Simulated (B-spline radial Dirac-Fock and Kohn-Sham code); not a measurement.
**How the binding energies of Zr³⁺ add up**

System: Zr³⁺, configuration [Kr] 4d1, inside a Watson sphere of charge -3 and radius 2 Å (a model of the Madelung potential; inside it an electron's potential energy is raised by 21.6 eV); nuclear rms radius 4.2694 fm (A = 90).

The computed values come from a radial atomic solver: relaxed Dirac-Fock hole states (ΔSCF) with Breit and QED corrections and a finite nucleus. The model has no electron correlation. Energies are counted from the vacuum level.

All terms are in eV, carry their sign (relaxation lowers the binding energy) and add up to the binding energy; ⟨r⟩ is the mean radius of the orbital in the initial state.

```csv
subshell,−ε (Koopmans),relaxation,Breit,QED,binding energy,⟨r⟩ (bohr)
1s,18116.1,-54.69,-31.00,-15.37,18015.1,0.037
2s,2587.1,-26.90,-2.53,-1.76,2555.9,0.162
2p1/2,2360.1,-29.69,-4.36,0.18,2326.2,0.139
2p3/2,2273.7,-29.02,-2.88,0.00,2241.8,0.143
3s,460.4,-8.37,-0.29,-0.31,451.5,0.455
3p1/2,374.4,-8.54,-0.55,0.04,365.3,0.453
3p3/2,360.1,-8.28,-0.30,0.01,351.5,0.463
3d3/2,208.9,-9.08,-0.09,0.03,199.7,0.449
3d5/2,206.3,-8.98,0.01,0.03,197.3,0.452
4s,73.52,-1.31,-0.03,-0.05,72.13,1.211
4p1/2,46.98,-1.16,-0.06,0.01,45.78,1.329
4p3/2,45.03,-1.10,-0.02,0.00,43.91,1.355
4d,12.13,-0.36,0.01,0.00,11.78,1.868
```

For the deepest level, K (1s), the Breit terms make up -0.172 % of the binding energy, QED -0.085 % and orbital relaxation -0.304 %.

Spin-orbit splittings: 2p 84.49 eV, 3p 13.84 eV, 3d 2.39 eV, 4p 1.86 eV.
